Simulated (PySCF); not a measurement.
# Distorted geometries of [Dy(ox)]+

[Dy(ox)]+ (singlet in the valence; each metal's 4f electrons, 9 of them, lie in its core potential, out of spins and levels). PySCF 2.14.0, RKS BP86, Dy lcecp-1-SVP with ECP55, O def2-SVP, C def2-SVP; non-relativistic Hamiltonian with scalar-relativistic core potentials where named; density fitting; no spin-orbit coupling. Relaxed geometry:

```xyz
7

Dy    0.0000    0.0000   -0.7456
O     1.2686    0.0000    0.8096
O    -1.2686    0.0000    0.8096
C     0.7937    0.0000    2.1273
C    -0.7937    0.0000    2.1273
O     1.4709    0.0000    3.1047
O    -1.4709    0.0000    3.1047
```

**Question.** Order these distorted geometries by energy above the relaxed one, lowest first.
A.
```xyz
7

Dy   -0.0784   -0.1534   -0.5532
O     1.2607    0.3923    0.5203
O    -1.2271   -0.1174    0.7216
C     0.7386   -0.3388    2.1738
C    -0.7385    0.1997    2.2151
O     1.5730   -0.1346    3.1094
O    -1.5283    0.1522    3.1505
```
B.
```xyz
7

Dy   -0.0752   -0.0714   -0.7674
O     1.4853   -0.0034    0.7654
O    -1.2374    0.0609    0.6583
C     0.8620   -0.1778    2.3671
C    -0.9676   -0.1154    2.1514
O     1.3833    0.1824    2.9752
O    -1.4505    0.1249    3.1875
```
C.
```xyz
7

Dy    0.0012   -0.0191   -0.7285
O     1.2904   -0.0383    0.7919
O    -1.2947    0.0476    0.8059
C     0.7921    0.0401    2.0976
C    -0.8020    0.0149    2.1499
O     1.4510   -0.0049    3.1372
O    -1.4380   -0.0404    3.0834
```

**Answer.** C (0.28 eV), A (5.38 eV), B (11.53 eV).

**Question.** Which forces (eV/Å) act in the one that lies 0.28 eV up?

**Answer.** 
```
Dy  -0.47  0.00 -0.41
O   -0.09  0.25  0.87
O    0.31 -0.03 -0.09
C    1.61 -0.70  2.84
C    3.42  0.45 -5.30
O   -1.43  0.31 -2.88
O   -3.36 -0.28  4.96
```
Forces carry noise of the integration grid, about 0.01 to 0.03 eV/Å.

An lcecp potential fixes the number of 4f electrons, so in runs with it no electron can move into or out of that shell.

Timing: 4 timed runs behind this (inputs of 7 atoms) took 6.7 to 51 s of wall time each, on 2 threads of Arm Neoverse V1. The hosts were shared with other jobs, which can slow a run.
